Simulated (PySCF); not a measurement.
C3H6O, charge -1, doublet, at a GFN2-xTB geometry (a state made from the parent by changing its charge; the spin is typed, not shown lowest) (in this run its highest filled SCF level lies above zero, so its values depend strongly on the basis, on diffuse functions most of all). Base run: PySCF with R2SCAN/STO-3G.

The PySCF input:
```python
from pyscf import gto, scf, dft

mol = gto.Mole()
mol.atom = '''
    C    -1.230008   -0.018156   -0.704021
    C    -0.022944    0.163945    0.205020
    C     1.288667    0.163128   -0.567117
    O    -0.059044   -0.270273    1.444134
    H    -1.225584   -0.978449   -1.264640
    H    -1.278779    0.780097   -1.459339
    H    -2.146882    0.008630   -0.114040
    H     2.123299    0.315979    0.118069
    H     1.481888   -0.783577   -1.117473
    H     1.304118    0.966003   -1.318943
'''
mol.basis = 'sto-3g'
mol.charge = -1
mol.spin = 1
mol.verbose = 4
mol.build()

mf = dft.UKS(mol)
mf.xc = 'r2scan'
mf.kernel()
```

The base run was repeated with changes; each row names its change, and settings that it needs were set with it.

```json
[
 {"change": "base", "ΔE vs base (µEh)": "0.0", "SCF cycles": "10", "<S^2>": "0.751", "outcome": "converged"},
 {"change": "level_shift = 1.0 (with mf.max_cycle = 100)", "ΔE vs base (µEh)": "0.0", "SCF cycles": "41", "<S^2>": "0.751", "outcome": "converged"},
 {"change": "conv_tol = 1e-11", "ΔE vs base (µEh)": "0.0", "SCF cycles": "12", "<S^2>": "0.751", "outcome": "converged"},
 {"change": "diis_space = 12", "ΔE vs base (µEh)": "0.0", "SCF cycles": "10", "<S^2>": "0.751", "outcome": "converged"},
 {"change": "diis = off; damp = 0.6 (with mf.diis_start_cycle = 200; with mf.max_cycle = 150)", "ΔE vs base (µEh)": "0.0", "SCF cycles": "22", "<S^2>": "0.751", "outcome": "converged"},
 {"change": "diis = off (with mf.max_cycle = 100)", "ΔE vs base (µEh)": "-", "SCF cycles": "100", "<S^2>": "-", "outcome": "not converged"},
 {"change": "conv_tol_grad = 1e-7", "ΔE vs base (µEh)": "0.0", "SCF cycles": "13", "<S^2>": "0.751", "outcome": "converged"},
 {"change": "conv_tol = 1e-4", "ΔE vs base (µEh)": "8.3", "SCF cycles": "6", "<S^2>": "0.751", "outcome": "converged"},
 {"change": "damp = 0.5; diis_start_cycle = 5", "ΔE vs base (µEh)": "0.0", "SCF cycles": "12", "<S^2>": "0.751", "outcome": "converged"},
 {"change": "level_shift = 0.1 (with mf.max_cycle = 100)", "ΔE vs base (µEh)": "0.0", "SCF cycles": "11", "<S^2>": "0.751", "outcome": "converged"},
 {"change": "init_guess = 1e", "ΔE vs base (µEh)": "0.0", "SCF cycles": "17", "<S^2>": "0.751", "outcome": "converged"},
 {"change": "solver = newton; init_guess = 1e", "ΔE vs base (µEh)": "0.0", "SCF cycles": "-", "<S^2>": "0.751", "outcome": "converged"},
 {"change": "level_shift = 0.5 (with mf.max_cycle = 100)", "ΔE vs base (µEh)": "0.0", "SCF cycles": "21", "<S^2>": "0.751", "outcome": "converged"}
]
```

Open shells are given as the SCF converged; they aren't shown to be the lowest states, and a large step between rows can be another state.
